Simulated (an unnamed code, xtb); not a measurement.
**Two isomers of C5H6Si**

We compare a, `C#CC1=CC[SiH2]1`, a singlet, with b, `C#C[SiH2]C#CC`, a singlet. Both are isolated molecules in the gas phase, relaxed with PBE-D3(BJ)/def2-SVP.

Problem. Which of the two would you expect CCSD(T)/def2-SVP + ΔMP2/def2-TZVPP electronic energies to favour?

Solution. Not settled: CCSD(T)/def2-SVP + ΔMP2/def2-TZVPP gives E(b) − E(a) = −0.086 eV, but this leans on the basis-set step: CCSD(T) alone gives +0.001 eV.

The same difference at several levels:

| level | geometry | E(b) − E(a) (eV) | departure from the last row (eV) | job, with rough time for the two |
| --- | --- | --- | --- | --- |
| GFN2-xTB | GFN2-xTB | +0.320 | +0.406 | optimisation |
| HF/STO-3G | GFN2-xTB | −0.102 | −0.016 | single point, 0.87 s |
| r2SCAN-D4/def2-SVP | GFN2-xTB | +0.191 | +0.277 | single point, 4.4 s |
| PBE-D3(BJ)/def2-SVP | PBE-D3(BJ)/def2-SVP | +0.400 | +0.486 | optimisation, 33 s |
| HF/def2-SVP | PBE-D3(BJ)/def2-SVP | −0.236 | −0.150 | part of the CCSD(T) run |
| MP2/def2-SVP | PBE-D3(BJ)/def2-SVP | −0.023 | +0.063 | part of the CCSD(T) run |
| CCSD(T)/def2-SVP | PBE-D3(BJ)/def2-SVP | +0.001 | +0.087 | single point |
| CCSD(T)/def2-SVP + ΔMP2/def2-TZVPP | PBE-D3(BJ)/def2-SVP | −0.086 |  | single point, 54 s |

As drawn, b has 1 C≡C in place of 1 C–C, 1 C=C. Structure a has a 4-membered ring, b no ring.

GFN2-xTB, r2SCAN-D4/def2-SVP, PBE-D3(BJ)/def2-SVP put the two in the other order. CCSD(T)/def2-SVP finds them nearly level. The largest departure from CCSD(T)/def2-SVP + ΔMP2/def2-TZVPP is that of PBE-D3(BJ)/def2-SVP, 0.486 eV. A small imaginary or near-zero mode remains, so no thermal terms are given. The last row adds to CCSD(T) the change of the MP2 difference between the two basis sets, here −0.087 eV.

The correlated steps freeze 10 core orbitals. Run with the unnamed code, xtb 6.7.1; the last row on 2 threads of Intel(R) Xeon(R) Processor @ 2.70GHz on a shared host.

Wall time of the runs with 12 atoms in the input: unnamed code (10 runs), 0.43 to 17 s each. They ran on 2 threads of Intel Xeon at 2.7 GHz. The times give a sense of scale. The machines were shared, so the times are rough. The unnamed code was a development build.
